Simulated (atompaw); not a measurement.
**Pseudopotential generation for cobalt: PAW (atompaw), LDA (PW92), scalar-relativistic.**

```json
{
 "Element": "cobalt (Co)",
 "Generator": "atompaw 4.2.0.5",
 "Type": "PAW",
 "Functional": "LDA (PW92)",
 "Relativity": "scalar-relativistic",
 "Frozen core": "[Ne]",
 "Valence charge": "17",
 "Reference configuration": "3s2 3p6 3d7 4s1 4p0 (charge +1)",
 "Partial waves": "3s (bound); 4s (bound); 3p (bound); 4p (bound, empty); 3d (bound); 3d channel at 3.95 Ry",
 "Local potential": "troulliermartins scheme with l = 3 at 1 Ry, radius 1.30 bohr",
 "Core correction": "smooth core density matched at 1.60 bohr",
 "Augmentation charge": "besselshape compensation charge, radius 1.55 bohr; PAW radius 1.85 bohr; waves and projectors: bloechl"
}
```

Question: Does the generator finish with these settings?

Answer: Yes, a potential is produced.

Question: Estimate the cutoffs (Ry, on a coarse ladder) from which the occupation-weighted sum of valence levels, in a spherical-Bessel basis at the reference potential, stays within 10 and 1 mRy of its value at 400 Ry.

Answer: 100 Ry and 160 Ry.

Question: What does a ghost test show?

Answer: No extra level below or beside the all-electron valence levels (s, p, d, f tested).

Question: Is the overlap operator S = 1 + Σ q|β⟩⟨β| positive definite (Bessel basis up to 400 Ry)?

Answer: Yes: its lowest eigenvalue is 0.37 (s channel).

The atompaw run behind this took 2.3 s of wall time on one thread (processor not recorded).
